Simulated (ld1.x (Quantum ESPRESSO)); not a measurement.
# PBE PAW dataset for In, fully relativistic all-electron reference.

- Element: In
- Generator: ld1.x (Quantum ESPRESSO) 7.5
- Type: PAW
- Functional: PBE
- Relativity: fully relativistic
- Frozen core: [Kr]
- Valence charge: 13
- Reference configuration: 4d10 5s2 5p1
- Partial waves: 5s (bound): rcut 1.45, rcutus 1.65 bohr; 5s channel at -0.2 Ry: rcut 1.45, rcutus 1.65 bohr; 5p (bound): rcut 2.15, rcutus 2.40 bohr; 5p channel at 0.7 Ry: rcut 2.15, rcutus 2.40 bohr; 4d (bound): rcut 0.80, rcutus 1.10 bohr; 4d channel at -0.6 Ry: rcut 0.80, rcutus 1.10 bohr
- Local potential: all-electron potential smoothed inside 0.85 bohr (lloc = -1)
- Core correction: Bessel-smoothed model core, default radius (core density twice the valence density)
- Augmentation charge: PSQ, inside the norm-conserving radii

Open shells are filled in proportion to 2j + 1 (rel_dist='average').

All-electron outer shells of the reference configuration (PBE, scalar-relativistic, ld1.x):

```
shell  level (eV)  outermost node (bohr)  outermost maximum (bohr)
   4s     -119.66                   0.41                      0.77
   4p      -78.13                   0.42                      0.82
   4d      -18.62                   0.40                      0.94
   5s       -8.21                   1.02                      2.16
   5p       -2.52                   1.14                      2.85
```

Task: Does the generator finish with these settings?

Result: No. ld1.x (Quantum ESPRESSO) 7.5 stopped with "run_pseudo: Errors in PS-KS equation": the pseudo-atom solver did not find the valence states with the expected number of nodes, which is the usual sign of a ghost state. Before that it printed "Warning: n=1, l=0 expected 0 nodes, found 1".

Cost: the calculation behind this lasted 1.1 s of wall time on one thread (processor not recorded).
